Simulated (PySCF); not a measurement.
Constitutional and geometric isomers with formula CH8Si3. All species are isolated molecules in the gas phase. One relaxed conformer stands for each flexible species; it need not be the lowest. Strings in code marks are SMILES.

The brightest of the four lowest singlets (TDA) from two functionals at the same geometries (PBE0-D3(BJ)/def2-TZVP), both in PySCF: PBE-D3(BJ)/def2-TZVP and ωB97X-D3(BJ)/def2-TZVP. Excitations are Tamm–Dancoff values on a coarser integration grid. The basis has no diffuse functions, so Rydberg states are missing or too high.

```tsv
species	ωB97X-D3(BJ)/def2-TZVP (eV)
`C=[Si]([SiH3])[SiH3]`	5.15
`C[SiH2][SiH]=[SiH2]` (C–Si–Si–Si torsion 105°)	4.15
`C[Si](=[SiH2])[SiH3]`	4.22
`C/[SiH]=[SiH]\[SiH3]`	4.16
```

What does PBE-D3(BJ)/def2-TZVP give for each?


- `C=[Si]([SiH3])[SiH3]`: 5.09
- `C[SiH2][SiH]=[SiH2]` (C–Si–Si–Si torsion 105°): 4.14
- `C[Si](=[SiH2])[SiH3]`: 4.18
- `C/[SiH]=[SiH]\[SiH3]`: 4.17
Over these rows, drawn at random from the members with no instability flagged (it was tested for open shells, ions and some series alone), PBE minus ωB97X-D3(BJ): mean -0.03 eV, from -0.06 eV to 0.00 eV.
